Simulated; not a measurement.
A structure relaxed at PBE0-D4/def2-SVP, charge 0, singlet:

Cartesian coordinates in Å:
```
Nb -0.764 -0.969 -0.629
C 0.869 0.999 -0.637
C 1.437 -0.048 0.122
C 0.602 -0.286 1.247
C -0.490 0.616 1.176
C -0.330 1.397 0.002
H 1.249 1.386 -1.582
H 2.341 -0.603 -0.127
H 0.759 -1.036 2.021
H -1.316 0.674 1.884
H -1.023 2.158 -0.356
O -1.764 -1.926 0.350
F 0.332 -2.176 -1.567
F -1.904 -0.187 -1.903
```

**Question.** Give its formula, name or SMILES.

**Answer.** NbCpOF2 (C5H5F2NbO).

**Question.** Summarise the bond lengths by kind (pairs closer than 1.2 times the sum of covalent radii, bridged metal pairs left out).

**Answer.** 5 × C–Nb 2.42 to 2.56 Å; 5 × C–C 1.41 to 1.42 Å; 2 × F–Nb 1.88 Å; 1 × Nb–O 1.70 Å; 5 × C–H 1.09 Å. The metal has 8 neighbours: C 2.56 Å, C 2.50 Å, C 2.42 Å, C 2.42 Å, C 2.49 Å, O 1.70 Å, F 1.88 Å, F 1.88 Å.

In the def2 sets Nb takes a core potential; there is no spin–orbit coupling.

Time and hardware: the PBE0-D4/def2-SVP relaxation behind this (14 atoms in its input) took 44 s of wall time on 2 threads of AMD EPYC 7R13. The host was shared, so the time is rough. The program was a development build.
